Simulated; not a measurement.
Isoelectronic series with 60 electrons, each ion in its NIST ground configuration. Calculated with a radial shooting solver on a logarithmic mesh with Libxc functionals: Dirac Kohn-Sham, BLYP, spin-unpolarised, spherical densities, finite nucleus; open shells are shared between the two j in proportion to 2j + 1; Fermi nuclear charge, rms radius of each element as measured or else 0.836 A^(1/3) + 0.57 fm. Total energies (hartree) and mean radii <r> (bohr):

| ion | configuration | E (hartree) | 4f7/2 | 4f5/2 |
|---|---|---|---|---|
| Nd | [Xe] 4f4 6s2 | -9630.1226 | 1.146 | 1.120 |
| Er8+ | [Kr] 4d10 4f10 5s2 5p2 | -13080.7405 | 0.6946 | 0.6874 |
| Os16+ | [Kr] 4d10 4f12 5s2 | -17189.0753 | 0.5074 | 0.5022 |
| Po24+ | [Kr] 4d10 4f14 | -22002.6792 | 0.4093 | 0.4045 |
| U32+ | [Kr] 4d10 4f14 | -27587.5803 | 0.3406 | 0.3360 |
| Fm40+ | [Kr] 4d10 4f14 | -34043.9237 | 0.2931 | 0.2885 |

Timing: 6 timed runs behind this needed 0.1 to 0.14 s of wall time each (median 0.11 s), on one thread (processor not recorded).
